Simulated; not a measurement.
cis-[CrF2(en)2]+ (C4H16CrF2N4⁺). Charge 1, multiplicity 4. Geometry PBE-D4/def2-SVP.

```
atom   x (Å)   y (Å)   z (Å)
  C1   1.905   1.363  -1.392
  C2   1.932   2.039  -0.025
  C3  -1.516  -2.363   0.106
  C4  -1.207  -1.907   1.528
 Cr5  -0.578   0.450  -0.113
  F6  -1.038   1.429  -1.567
  F7  -1.951   0.896   0.984
  N8   1.209   0.051  -1.273
  N9   0.542   2.129   0.474
 N10  -1.785  -1.162  -0.717
 N11  -0.088  -0.922   1.493
 H12   1.860  -0.670  -0.929
 H13   0.906  -0.252  -2.210
 H14   2.931   1.262  -1.804
 H15   1.305   1.973  -2.095
 H16   2.523   1.437   0.697
 H17   2.424   3.033  -0.096
 H18   0.006   2.834  -0.060
 H19   0.488   2.403   1.465
 H20  -2.696  -0.743  -0.465
 H21  -1.820  -1.366  -1.725
 H22  -2.366  -3.078   0.106
 H23  -0.644  -2.896  -0.332
 H24  -2.083  -1.370   1.944
 H25  -0.985  -2.775   2.183
 H26   0.818  -1.412   1.454
 H27  -0.092  -0.382   2.370
```

Single mean-field runs in def2-TZVP are fitted with def2-universal-jkfit. Another isomer (quartet) lies 0.41 eV lower at PBE0-D4/def2-TZVP; other spin states weren't run for this one.

**Question.** Estimate the α-spin orbital energies around the gap (eV) with PBE-D4/def2-SVP, PBE-D4/def2-TZVP, r2SCAN-D4/def2-TZVP, PBE0-D4/def2-SVP, PBE0-D4/def2-TZVP.

**Answer.** 
| orbital | PBE-D4/def2-SVP | PBE-D4/def2-TZVP | r2SCAN-D4/def2-TZVP | PBE0-D4/def2-SVP | PBE0-D4/def2-TZVP |
| --- | --- | --- | --- | --- | --- |
| HOMO−9 | -11.85 | -12.11 | -12.41 | -13.65 | -13.74 |
| HOMO−8 | -11.69 | -11.92 | -12.29 | -13.57 | -13.70 |
| HOMO−7 | -11.39 | -11.68 | -12.13 | -13.55 | -13.59 |
| HOMO−6 | -11.36 | -11.57 | -11.91 | -13.10 | -13.26 |
| HOMO−5 | -11.26 | -11.47 | -11.83 | -12.96 | -13.10 |
| HOMO−4 | -10.83 | -11.00 | -11.39 | -12.66 | -12.68 |
| HOMO−3 | -10.49 | -10.83 | -11.20 | -12.36 | -12.60 |
| HOMO−2 | -8.51 | -8.58 | -9.33 | -11.26 | -11.27 |
| HOMO−1 | -8.36 | -8.46 | -9.22 | -11.16 | -11.18 |
| HOMO | -7.90 | -8.01 | -8.75 | -10.68 | -10.71 |
| LUMO | -5.45 | -5.55 | -5.34 | -4.46 | -4.37 |
| LUMO+1 | -5.06 | -5.20 | -4.97 | -4.03 | -3.97 |
| LUMO+2 | -4.30 | -4.60 | -3.98 | -3.48 | -3.81 |
| LUMO+3 | -3.14 | -3.64 | -2.96 | -2.23 | -2.80 |
| LUMO+4 | -3.04 | -3.46 | -2.75 | -2.13 | -2.62 |
| LUMO+5 | -2.78 | -3.24 | -2.56 | -1.87 | -2.39 |
| β HOMO | -10.33 | -10.70 | -11.04 | -12.16 | -12.40 |
| β LUMO | -5.61 | -5.70 | -5.20 | -4.09 | -4.09 |

Wall times with 27 atoms in the input: PBE0-D4/def2-SVP single point, 4.3 s; PBE-D4/def2-SVP single point, 4.9 s; PBE-D4/def2-TZVP single point, 5.5 s; PBE0-D4/def2-TZVP single point, 5.5 s; r2SCAN-D4/def2-TZVP single point, 6 s. They ran on one NVIDIA H100 GPU, with 2 threads of AMD EPYC 7R13. Launch command: `dft run in.yaml --threads 2 --pin off --events-out ev --progress --plain --max-ram 22528MiB --backend cuda --devices 0, --max-vram 18GiB`. The times give a sense of scale, and aren't a controlled comparison. The hosts and some GPUs were shared, so the times are rough. The program was a development build.
